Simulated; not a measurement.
All-electron atom: Bk2+ in [Rn] 5f8 7s1 (not the ground configuration). Calculated with a radial shooting solver on a logarithmic mesh with Libxc functionals: Dirac Kohn-Sham, LDA (Slater exchange, Perdew-Wang correlation), spin-unpolarised, spherical densities, finite nucleus; open shells fill j = l - 1/2 first; Fermi nuclear charge, rms radius 5.82 fm (estimated from 0.836 A^(1/3) + 0.57 fm).

Unscreened Slater integrals over Kohn-Sham orbitals (cm^-1). Large and small components are both included.

F0(7s1/2,7s1/2): 61509
F0(7s1/2,5f7/2): 76998
G3(7s1/2,5f7/2): 5150.5
F0(7s1/2,5f5/2): 77223
G3(7s1/2,5f5/2): 4857.2
F0(7s1/2,6p3/2): 73766
G1(7s1/2,6p3/2): 10015
F0(5f7/2,5f7/2): 167820
F2(5f7/2,5f7/2): 82575
F4(5f7/2,5f7/2): 53646
F6(5f7/2,5f7/2): 39289
F0(5f7/2,5f5/2): 170220
F2(5f7/2,5f5/2): 83833
F4(5f7/2,5f5/2): 54502
G2(5f7/2,5f5/2): 83712
G4(5f7/2,5f5/2): 54438
G6(5f7/2,5f5/2): 39888
F0(5f7/2,6p3/2): 131210
F2(5f7/2,6p3/2): 56988
G2(5f7/2,6p3/2): 36835
G4(5f7/2,6p3/2): 27206
F0(5f5/2,5f5/2): 172710
F2(5f5/2,5f5/2): 85210
F4(5f5/2,5f5/2): 55455
F0(5f5/2,6p3/2): 132230
F2(5f5/2,6p3/2): 56483
G2(5f5/2,6p3/2): 35297
G4(5f5/2,6p3/2): 26257
F0(6p3/2,6p3/2): 115600
F2(6p3/2,6p3/2): 63179

Cost: the run behind this took 0.23 s of wall time on one thread (processor not recorded).
